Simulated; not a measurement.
Consider the redistribution: `[NH2][Ti]([NH2])([OH])[OH]` + `C[SiH](F)[SiH2]Cl` → `[NH2][Ti]([OH])([OH])[Cl]` + `C[SiH](F)[SiH2]N`.

Gas-phase electronic energies from the program, PBE0-D4/def2-TZVP geometries. CCSD(T)/CBS is the MP2 limit (def2-TZVPP, def2-QZVPP) plus CCSD(T) − MP2 in def2-TZVPP, frozen cores. Functionals use def2-TZVPP. For Ti outer-core shells are correlated without core-valence functions, which leaves a few kJ/mol of doubt a bond. Scalar relativity is left out up to krypton. Each species was taken in one conformer, which may not be the lowest.

Is it downhill or uphill in electronic energy at CCSD(T)/CBS, and by how much? (Best estimate.)

The program gave: Downhill: ΔE = -9.6 kcal/mol.

What do these levels give: LDA (SPW92), PBE-D4, r2SCANh-D4, PBE, LC-ωPBE, CCSD/def2-TZVPP? (An estimate is asked.)

The calculation gave: LDA (SPW92) -10.7, PBE-D4 -9.8, r2SCANh-D4 -11.1, PBE -9.9, LC-ωPBE -10.5, CCSD/def2-TZVPP -9.8 kcal/mol.

Largest T1 diagnostic among the species: 0.024, so the coupled-cluster value is less sure than usual.

Leaving LDA and LC-ωPBE aside and taking each functional with its dispersion term where it has one, the values, not all of them listed here, spread over 2.2 kcal/mol, from B97M-V to revPBE-D4. LDA lies −0.8 kcal/mol from PBE without D4. At CCSD(T), def2-SVP lies −2.1 kcal/mol from the extrapolated value and def2-TZVPP −0.7 kcal/mol.

Wall times of runs on species here (9 to 13 atoms): revPBE-D4/def2-TZVPP single point (4 runs), 2 to 3.9 s each on 2 to 4 threads; CCSD(T)/def2-TZVPP single point (4 runs), 4.9 s to 5.5 min each on 2 to 4 threads, plus one NVIDIA H100 GPU for one of the runs. They ran on various AMD EPYC, Arm Neoverse and Intel Xeon processors (where recorded). Some hosts and some GPUs were shared, so the times are rough. The program was a development build.
